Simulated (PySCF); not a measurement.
**[AtBr2]-, singlet: data card**

Method: PySCF, PBE0, basis At def2-TZVPD with ECP60, Br def2-TZVPD (scalar-relativistic core potentials, no spin–orbit coupling, density fitting).

The structure is a minimum.

- Point group: D∞h
- Bond lengths: At–Br 2.793 Å (×2)
- Bond angles: Br–At–Br 180.0°
- Entropy at 298.15 K and 1 bar: 323.1 J/(mol K)
- Principal polarisabilities: 84.3, 84.3, 212.0 bohr³
- Lowest empty level: 1.57 eV
- Enthalpy at 298.15 K above 0 K: 16.21 kJ/mol
- Highest occupied level: -2.69 eV
- Dipole moment about the centre of mass: 0.00 D
- Rotational constants: 0.01369 cm⁻¹
- Heat capacity Cp at 298.15 K: 61.4 J/(mol K)
- Principal quadrupole moments (Buckingham, traceless) about the centre of mass: -34.34, 17.17, 17.17 D Å
- Rotational symmetry number: 2
- Zero-point energy: 2.7 kJ/mol

Harmonic modes (masses in u: At 209.987, Br 78.918):
| symmetry | ω (cm⁻¹) | IR (km/mol, summed over degenerate members) |
| --- | --- | --- |
| πu | 62 | 2.7 |
| σg+ | 160 | 0.0 |
| σu+ | 162 | 114 |

In D∞h the vibrations span πu + σg+ + σu+. The σg+ mode carries no infrared intensity, as symmetry demands. With a centre of inversion only u modes can be infrared active and only g modes Raman active.

Charges (e); Mulliken and Löwdin values are unreliable with diffuse functions:
```json
{"atom": "At1", "Mulliken": "0.18", "Löwdin": "0.09", "polar tensor": "0.75", "Mayer order to At1": "–"}
{"atom": "Br2,3", "Mulliken": "-0.59", "Löwdin": "-0.55", "polar tensor": "-0.87", "Mayer order to At1": "0.46"}
```

Mulliken populations on At1 (electrons outside its core potential): s 3.94, p 10.76, d 10.10, f 0.02.

Counting electrons, astatine keeps 6 of its valence electrons outside its bonds, so the VSEPR class is AX2E3 and the expected shape is linear (D∞h), as computed.

Other isomers or separated fragments may lie lower. The lowest empty level of this anion is unbound, so it and the gap depend on the basis. With an element this heavy the missing spin–orbit coupling can shift these numbers.

The final relaxation and frequency run took about 4 core-minutes on a shared host.
